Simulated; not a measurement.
A set of 12 reactions (group exchange), with CCSD(T)/CBS values in kJ/mol:

```tsv
reaction	ΔE
`C=C(F)[SiH2][O][AlH2]` + `NC(O)=S` → `C=C(F)[SiH2]O` + `NC(=S)[O][AlH2]`	77.3
`CC#[C][SnH3]` + `CB[SiH3]` → `[SiH3]B[CH2][SnH3]` + `C#CC`	-7.0
`C[O][SnH2][Se]C` + `CC=N` → `C[O][SnH3]` + `C[Se]CC=N`	125.9
`OBBS` + CH₄ → `CBBO` + H₂S	108.2
`F[CH2][AlH][Br]` + `C[SiH3]` → `[SiH3][CH2][AlH][Br]` + `CF`	-42.8
`F[CH2][AlH][Br]` + CH₄ → `C[CH2][AlH][Br]` + H–F	-66.5
`C[SiH2]B(C)C` + `FCF` → `C[SiH2]C(F)F` + `CBC`	7.6
`CNBCl` + `CBF` → `CB(F)BCl` + CH₃NH₂	175.9
`C[SiH2]B(C)C` + `CCl` → `CB(C)CCl` + `C[SiH3]`	-32.2
`NB(N)F` + `[AlH3]` → `N[B](N)[AlH2]` + H–F	158.5
`NCB(O)[SeH]` + CH₄ → `CB(O)CN` + H₂Se	61.5
`C=CC[Se]C=C` + GeH₄ → `C=C[Se][GeH3]` + `C=CC`	-88.6
```

Isolated molecules relaxed with PBE0-D4/def2-TZVP; ΔE leaves out vibrations. CCSD(T)/CBS adds triple-zeta CCSD(T) − MP2 to the extrapolated MP2 energy (def2 sets, frozen cores). This one scheme is used for every species. Functionals use def2-TZVPP. B3LYP here is the variant with VWN-RPA as its local correlation; programs differ in this. Elements past krypton have def2 core potentials. For Br, Ge, Se, Sn outer-core shells are correlated without core-valence functions, which leaves a few kJ/mol of doubt a bond. Scalar relativity is left out up to krypton. One conformer a species, not always the lowest. Close contacts that the SMILES don't draw, and that count in the energies: Al···F 2.08 Å in `C=C(F)[SiH2][O][AlH2]`.

(1) Give the mean, mean absolute and largest difference (level minus CCSD(T)/CBS, kJ/mol) for: r2SCAN-D4, PBE0-D4, B3LYP-D4, ωB97M-V, B2PLYP, PBE, PBE0, B3LYP, HF/def2-TZVPP, MP2/def2-TZVPP, SCS-MP2/def2-TZVPP, CCSD(T)/def2-TZVPP, HF/CBS(def2), CCSD/CBS(def2). (Best estimate.)

The largest T1 diagnostic in the set is 0.017, for `NC(=S)[O][AlH2]` (customary mark 0.02).

CCSD(T)/CBS is a level of theory with its own doubt, and the functionals carry their triple-zeta basis error, so these figures describe this set and don't rank the functionals.

## Answers

(1) The calculation gave: 
```tsv
level	mean	mean absolute	largest
r2SCAN-D4	3.5	4.0	15.2
PBE0-D4	0.8	3.6	7.1
B3LYP-D4	2.8	4.6	18.8
ωB97M-V	0.9	5.6	11.8
B2PLYP	2.6	5.9	14.7
PBE	1.4	6.5	18.1
PBE0	1.0	4.6	11.0
B3LYP	3.2	8.5	25.7
HF/def2-TZVPP	4.9	14.1	43.9
MP2/def2-TZVPP	0.3	5.2	-9.0
SCS-MP2/def2-TZVPP	1.3	4.7	11.2
CCSD(T)/def2-TZVPP	0.7	3.1	-11.8
HF/CBS(def2)	4.8	14.3	43.9
CCSD/CBS(def2)	0.1	2.4	5.7
```

Wall times of runs on species here (2 to 16 atoms): PBE0-D4/def2-TZVPP single point (42 runs), 0.15 to 6.5 s each on 2 to 4 threads, plus one NVIDIA H100 GPU for 2 of the runs; r2SCAN-D4/def2-TZVPP single point (42 runs), 0.45 to 8 s each on 2 to 4 threads, plus one NVIDIA H100 GPU for 2 of the runs; PBE0-D4/def2-TZVP relaxation (42 runs), 0.6 s to 5.4 min each on 2 to 4 threads, plus one NVIDIA H100 GPU for 2 of the runs; PBE0-D4/def2-TZVP vibrational analysis (30 runs), 1.2 s to 3.9 min each on 2 to 4 threads. They ran on various AMD EPYC, Arm Neoverse and Intel Xeon processors (where recorded). Some hosts and some GPUs were shared, and the program was a development build.
